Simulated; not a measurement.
The californium ion Cf44+, configuration [Kr] 4d10 4f8 (the NIST ground configuration). Method: scalar-relativistic Kohn-Sham, SCAN, spin-polarised, spherical densities, finite nucleus; open shells are filled with parallel spins first (spin-orbit coupling, left out, can overturn this in heavy ions); meta-GGA in the generalised Kohn-Sham scheme; Fermi nuclear charge, rms radius 5.84 fm (estimated from 0.836 A^(1/3) + 0.57 fm); computed with a radial shooting solver on a logarithmic mesh with Libxc functionals.

X-ray form factor f0, the Fourier transform of the density (f0(0) = 54):

sin(theta)/lambda (1/angstrom),f0 (electrons)
0.05,53.945
0.1,53.781
0.15,53.509
0.2,53.131
0.25,52.652
0.3,52.074
0.4,50.645
0.5,48.893
0.6,46.873
0.8,42.280
1,37.368
1.25,31.448
1.5,26.322
2,19.225

Run time: the calculation behind this took 0.22 s of wall time on one thread (processor not recorded).
